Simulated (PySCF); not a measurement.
CH$_{3}$S (SMILES [CH2]S), doublet, geometry from GFN2-xTB.

Here is a job for PySCF.
```python
from pyscf import gto, scf, dft

mol = gto.M(
    atom='''
C    -1.02146612    0.46706793    0.14055695
S     0.49058300   -0.30759629   -0.06036175
H    -1.87838970   -0.16555566    0.03006651
H    -1.10155858    1.51833989   -0.04333163
H     1.25941691    0.76634894    0.13571148
''',
    basis='6-311g**',
    spin=1,
    verbose=4,
)

mf = dft.UKS(mol)
mf.xc = 'wb97m_v'
mf.kernel()
```

Question: What does this run give for the HOMO energy, total energy, dipole moment?

Answer: 
```json
{
 "HOMO energy": "-7.39 eV",
 "total_energy": "-438.0017 Eh",
 "dipole_moment": "1.03 D"
}
```

These values belong to the state on which the SCF converged, which isn't shown to be the lowest.
